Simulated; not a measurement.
Reactions of FH4InOSSi (`[OH][InH][S][SiH2]F`).

Computed with an electronic-structure code on PBE0-D4/def2-TZVP structures; ΔE is electronic, products minus reactants. CCSD(T)/CBS is the MP2 limit (def2-TZVPP, def2-QZVPP) plus CCSD(T) − MP2 in def2-TZVPP, frozen cores. This one scheme is used for every species, atoms too. For atomizations the MP2-based limit and the directly extrapolated one differ by several kJ/mol either way, and by 10 to 25 for some Ge, Se and Sn compounds, so smaller differences from it don't rank the levels. Functionals use def2-TZVPP. Open shells (•) are unrestricted, without spin–orbit coupling. Spin–orbit coupling would lower the free atoms: a little for F, O, S, Si; strongly for In. Elements past krypton have def2 core potentials. Bonds to Br, In are less sure, by a few kJ/mol each and by 10 to 20 or more in all where they break to atoms, as the def2 sets lack core-valence functions. Scalar relativity is left out up to krypton. One conformer a species, not always the lowest. Close contacts that the SMILES don't draw, and that count in the energies: F···In 2.62 Å in `[OH][InH][S][SiH2]F`.

| reaction | B2PLYP (kcal/mol) | CCSD/CBS(def2) (kcal/mol) | MP2/CBS(def2) (kcal/mol) | CCSD(T)/CBS(def2) (kcal/mol) |
| --- | --- | --- | --- | --- |
| `[OH][InH][S][SiH2]F` → `[OH][InH][SH]` + `F[SiH]` | 63.3 | 66.1 | 72.6 | 67.2 |
| `[OH][InH][S][SiH2]F` + `N=C(F)S` → `N=C(F)S[SiH2]F` + `[OH][InH][SH]` | 2.7 | 4.3 | 4.8 | 4.5 |
| `[OH][InH][S][SiH2]F` → F• + 4 H• + In• + O• + S• + Si• | 664.9 | 674.0 | 701.1 | 686.6 |
| `[OH][InH][S][SiH2]F` + `CC[SiH2]C` → `C[CH2][InH][OH]` + `C[SiH2]S[SiH2]F` | 12.2 | 13.3 | 12.6 | 13.2 |
| `[OH][InH][S][SiH2]F` + `SB(Cl)Cl` → `[OH][InH][B](Cl)Cl` + `F[SiH2]SS` | 52.9 | 54.0 | 56.1 | 53.9 |
| `[OH][InH][S][SiH2]F` + `C=N` → `C=N[SiH2]F` + `[OH][InH][SH]` | 3.0 | 5.5 | 6.5 | 6.2 |
| `[OH][InH][S][SiH2]F` → `[F][In]([SH])[O][SiH3]` | 10.0 | 11.8 | 13.6 | 12.4 |
| `[OH][InH][S][SiH2]F` + `C=CC` → `C=CC[SiH2]F` + `[OH][InH][SH]` | 16.2 | 17.6 | 18.6 | 17.9 |
| `[OH][InH][S][SiH2]F` + `O[SiH2]CBr` → `[OH][InH][CH2]Br` + `O[SiH2]S[SiH2]F` | 11.0 | 12.1 | 11.5 | 11.7 |
| `[OH][InH][S][SiH2]F` + PH₃ → `F[SiH2]P` + `[OH][InH][SH]` | 12.6 | 14.1 | 15.5 | 14.4 |

Largest T1 diagnostic: 0.016, for `[OH][InH][B](Cl)Cl`.

Wall times of runs on species here (3 to 14 atoms): PBE0-D4/def2-TZVPP single point (21 runs), 0.4 to 6.5 s each on 2 to 4 threads; MP2/def2-QZVPP single point (17 runs), 2.4 to 34 s each on 2 to 4 threads, plus one NVIDIA H100 GPU for one of the runs; PBE0-D4/def2-TZVP relaxation (21 runs), 2.5 to 94 s each on 2 to 4 threads, plus one NVIDIA H100 GPU for one of the runs; PBE0-D4/def2-TZVP vibrational analysis (19 runs), 3.7 s to 4.4 min each on 2 to 4 threads, plus one NVIDIA H100 GPU for one of the runs. They ran on various AMD EPYC, Arm Neoverse and Intel Xeon processors (where recorded). Some hosts and some GPUs were shared, and the program was a development build.
